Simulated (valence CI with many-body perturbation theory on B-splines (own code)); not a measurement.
## Level structure of Bh⁷³⁺

Computed by configuration interaction combined with many-body perturbation theory (CI+MBPT): six valence electrons over a frozen Dirac-Fock core [Ar] 3d10, radial functions for each j: 9 s, 9 p, 8 d, 6 f, 3 g, 1 h, with the one-electron correlation potential Σ1, the two-electron term Σ2, the three-electron term Σ3, Breit, model QED; selected CI, second order for the rest, scaled by the run's own slope (own B-spline code, finite nucleus).

The last digits are not significant, and no measured levels were compared; by estimate large intervals hold to a few tenths of a per cent, small ones and those within an open d or f shell to about a per cent. Among the levels kept, up to 720 cm⁻¹ of a level comes from second order outside the variational space, and about a tenth of that is noise between levels of different J, which matters for small intervals.

Levels 1 to 44 of 44, with energies above the lowest level, (4s^2 4p1/2^2 4p3/2^2) J=2. "Leading %" is the weight of the configuration and term that name the level; weights of strongly mixed levels are sums over their largest components and can fall short, so below about 35 % the name and the second component can differ from the true leading terms, or belong to a minority configuration. In the jj column 3d3/2^4 stands for four electrons in 3d with j = 3/2. Lifetimes count E1, E2, E3, M1 and M2 decay at the calculated energies, and are blank where another channel may lead or the interval is too uncertain; long ones can be off by a factor of two.

```tsv
No.	Configuration	Term	J	E (eV)	Leading %	Lifetime	Leading jj	g
1	4s²4p⁴	³P	2	0.0	67		4s^2 4p1/2^2 4p3/2^2 (100 %)	1.324
2	4s²4p⁴	¹S	0	15.0	66	85.0 ms	4s^2 4p1/2^2 4p3/2^2 (100 %)	
3	4s²4p³4d	³D°	2	278.4	33	21.1 ps	4s^2 4p1/2^2 4p3/2 4d3/2 (100 %)	1.045
4	4s²4p³4d	³P°	0	283.6	65	17.6 s	4s^2 4p1/2^2 4p3/2 4d3/2 (100 %)	
5	4s²4p³4d	³D°	1	285.2	35	9.03 ps	4s^2 4p1/2^2 4p3/2 4d3/2 (100 %)	1.079
6	4s²4p³4d	³F°	3	285.5	27	65.9 ps	4s^2 4p1/2^2 4p3/2 4d3/2 (99 %)	1.068
7	4s²4p³4d	³F°	4	415.0	52	77.8 ns	4s^2 4p1/2^2 4p3/2 4d5/2 (100 %)	1.242
8	4s²4p³4d	³D°	2	423.4	34	936 fs	4s^2 4p1/2^2 4p3/2 4d5/2 (99 %)	1.216
9	4s²4p³4d	³D°	3	439.8	47	337 fs	4s^2 4p1/2^2 4p3/2 4d5/2 (99 %)	1.215
10	4s²4p³4d	³D°	1	446.7	32	534 fs	4s^2 4p1/2^2 4p3/2 4d5/2 (99 %)	1.067
11	4s²4p²4d²	³F	2	562.4	41	7.57 ps	4s^2 4p1/2^2 4d3/2^2 (100 %)	0.772
12	4s²4p²4d²	³P	0	578.5	59	6.02 ps	4s^2 4p1/2^2 4d3/2^2 (99 %)	
13	4s²4p²4d²	³F	3	704.3	30	913 fs	4s^2 4p1/2^2 4d3/2 4d5/2 (91 %)	1.066
14	4s²4p²4d²	¹G	4	707.3	20	2.18 ps	4s^2 4p1/2^2 4d3/2 4d5/2 (77 %)	1.034
15	4s²4p²4d²	³F	2	711.2	19	742 fs	4s^2 4p1/2^2 4d3/2 4d5/2 (87 %)	1.126
16	4s²4p⁴	³P	1	714.7	98	55.1 ps	4s^2 4p1/2 4p3/2^3 (98 %)	1.473
17	4s²4p²4d²	³P	1	716.5	38	562 fs	4s^2 4p1/2^2 4d3/2 4d5/2 (99 %)	1.497
18	4s²4p⁴	¹D	2	719.6	56	3.61 ps	4s^2 4p1/2 4p3/2^3 (82 %)	1.130
19	4s²4p³4f	³F	3	731.7	30	515 fs	4s^2 4p1/2^2 4p3/2 4f5/2 (90 %)	0.983
20	4s²4p³4f	³F	2	739.7	32	689 fs	4s^2 4p1/2^2 4p3/2 4f5/2 (82 %)	0.945
21	4s²4p³4f	³D	1	740.3	58	738 fs	4s^2 4p1/2^2 4p3/2 4f5/2 (98 %)	0.498
22	4s²4p³4f	³G	4	746.8	23	342 fs	4s^2 4p1/2^2 4p3/2 4f5/2 (73 %)	1.063
23	4s²4p³4f	³G	5	778.7	52	1.31 ps	4s^2 4p1/2^2 4p3/2 4f7/2 (100 %)	1.191
24	4s²4p³4f	³F	3	779.1	33	1.44 ps	4s^2 4p1/2^2 4p3/2 4f7/2 (99 %)	1.143
25	4s²4p³4f	³F	4	780.9	45	1.45 ps	4s^2 4p1/2^2 4p3/2 4f7/2 (90 %)	1.151
26	4s²4p³4f	¹D	2	792.2	28	1.47 ps	4s^2 4p1/2^2 4p3/2 4f7/2 (97 %)	1.042
27	4s²4p²4d²	³F	4	860.1	32	273 fs	4s^2 4p1/2^2 4d5/2^2 (95 %)	1.176
28	4s²4p²4d²	³P	2	863.9	22	289 fs	4s^2 4p1/2^2 4d5/2^2 (98 %)	1.187
29	4s²4p²4d²	³P	0	878.2	62	291 fs	4s^2 4p1/2^2 4d5/2^2 (99 %)	
30	4s4p⁵	³P°	2	919.6	94	116 fs	4s 4p1/2^2 4p3/2^3 (94 %)	1.480
31	4s4p⁵	¹P°	1	940.2	55	61.9 fs	4s 4p1/2^2 4p3/2^3 (86 %)	1.172
32	4s²4p³4d	³F°	2	985.4	44	33.9 ps	4s^2 4p1/2 4p3/2^2 4d3/2 (98 %)	1.024
33	4s²4p³4d	⁵D°	1	986.0	43	680 fs	4s^2 4p1/2 4p3/2^2 4d3/2 (97 %)	1.018
34	4s²4p³4d	⁵D°	0	987.4	55	10.0 ps	4s^2 4p1/2 4p3/2^2 4d3/2 (99 %)	
35	4s²4p³4d	³G°	3	991.8	36	3.27 ps	4s^2 4p1/2 4p3/2^2 4d3/2 (97 %)	1.053
36	4s²4p³4d	³G°	4	995.3	40	43.0 ps	4s^2 4p1/2 4p3/2^2 4d3/2 (79 %)	0.995
37	4s²4p²4d4f	³H°	4	1006.2	21	13.1 ps	4s^2 4p1/2^2 4d3/2 4f5/2 (79 %)	0.867
38	4s²4p³4d	³F°	2	1007.9	67	612 fs	4s^2 4p1/2 4p3/2^2 4d3/2 (98 %)	0.796
39	4s²4p²4d4f	³F°	2	1009.2	34	411 fs	4s^2 4p1/2^2 4d3/2 4f5/2 (92 %)	0.843
40	4s²4p³4d	¹F°	3	1018.4	14	62.8 fs	4s^2 4p1/2 4p3/2^2 4d3/2 (56 %)	1.014
41	4s²4p³4d	³P°	1	1025.2	27	35.5 fs	4s^2 4p1/2 4p3/2^2 4d3/2 (64 %)	1.341
42	4s²4p³4d	³F°	3	1025.8	14	80.3 fs	4s^2 4p1/2^2 4d3/2 4f5/2 (55 %)	0.964
43	4s²4p³4d	³D°	2	1025.8	31	33.1 fs	4s^2 4p1/2 4p3/2^2 4d3/2 (90 %)	1.214
44	4s²4p³4d	³P°	1	1035.1	13	80.5 fs	4s^2 4p1/2^2 4d3/2 4f5/2 (69 %)	1.066
```

Where two levels of one J and parity lie close, their mixing, g and order are uncertain.

The ionisation energy to 4s²4p³ ²P°3/2 of the next ion comes out as 5738.7 eV (NIST: 5740 ± 90 eV (theoretical)). All 44 levels together are meant to be complete up to 1035.2 eV.

Run time: the calculation behind this took 13 min on one thread of Intel Xeon at 2.3 GHz. The host was shared, so the time is rough.
